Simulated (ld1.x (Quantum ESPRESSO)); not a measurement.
Building the RRKJ potential for Bi (Z = 83) (PBEsol, scalar-relativistic).

The input file (ld1.x (Quantum ESPRESSO) 7.5):

```
&input
   title='Bi', zed=83., rel=1, dft='PBESOL', iswitch=3,
   config='[Xe] 4f14 5d10 6s2 6p3 6d-2',
   nld=3, rlderiv=2.30, eminld=-3.0, emaxld=5.0, deld=0.02
 /
 &inputp
   pseudotype=2, tm=.false., rho0=0.01, lloc=0,
   nlcc=.true., new_core_ps=.true., rcore=1.10,
   file_pseudopw='Bi.UPF', file_wfcaegen='ae.wfc', file_wfcncgen='nc.wfc', file_beta='beta', file_chi='chi'
 /
3
6P  2  1   3.00   0.00  2.10  2.10  0.0
6D  3  2  -2.00   0.10  2.05  2.05  0.0
6S  1  0   2.00   0.00  1.75  1.75  0.0
 &test
   configts(1)='6s2 6p3'
 /
```

Command:

```bash
ld1.x < Bi.in > Bi.out
```

Resulting log (shortened: banner, matrices, multipoles, cross overlaps and the repeated all-electron block are left out):

```
[... start of the log left out ...]
     s(4P/4P) =  1.000000  <r> =   0.4027  <r2> =    0.1842  r(max) =   0.3748
     s(3D/3D) =  1.000000  <r> =   0.1575  <r2> =    0.0290  r(max) =   0.1295
     s(5S/5S) =  1.000000  <r> =   0.8305  <r2> =    0.7725  r(max) =   0.7739
     s(5P/5P) =  1.000000  <r> =   0.9480  <r2> =    1.0129  r(max) =   0.8553
     s(4D/4D) =  1.000000  <r> =   0.4226  <r2> =    0.2060  r(max) =   0.3795
     s(4F/4F) =  1.000000  <r> =   0.4411  <r2> =    0.2322  r(max) =   0.3434
     s(5D/5D) =  1.000000  <r> =   1.2353  <r2> =    1.7682  r(max) =   1.0316
     s(6S/6S) =  1.000000  <r> =   2.1707  <r2> =    5.3375  r(max) =   1.8564
     s(6P/6P) =  1.000000  <r> =   3.0447  <r2> =   10.7482  r(max) =   2.4441

     ------------------------ End of All-electron run ------------------------

     --------------------- Generating NC pseudopotential ---------------------

      Generating local pot.: lloc=0, matching radius rcloc =   1.7500

      Computing core charge for nlcc:

       r > 1.11 : true rho core
      Core charge pseudized with two Bessel functions
      Integrated core pseudo-charge :  27.87

      Wfc   6P  rcut= 2.077  Estimated cut-off energy=       39.54 Ry
      This function has    0 nodes for 0 < r <    2.077
     Message from routine compute phi:
     negative determinant

      ld=   2.235176 f2ae  0.367347 faenor  0.246893
           2        1284        1283   100.09896956411470

 %%%%%%%%%%%%%%%%%%%%%%%%%%%%%%%%%%%%%%%%%%%%%%%%%%%%%%%%%%%%%%%%%%%%%%%%%%%%%%
     Error in routine compute_chi (1):
     n is too large
 %%%%%%%%%%%%%%%%%%%%%%%%%%%%%%%%%%%%%%%%%%%%%%%%%%%%%%%%%%%%%%%%%%%%%%%%%%%%%%

     stopping ...
```

The run stopped because the Bessel-function wave could not be built (negative determinant in compute_phi), and the routine for χ then failed on it.

The run took about 0.11 s on one core of a shared server CPU.
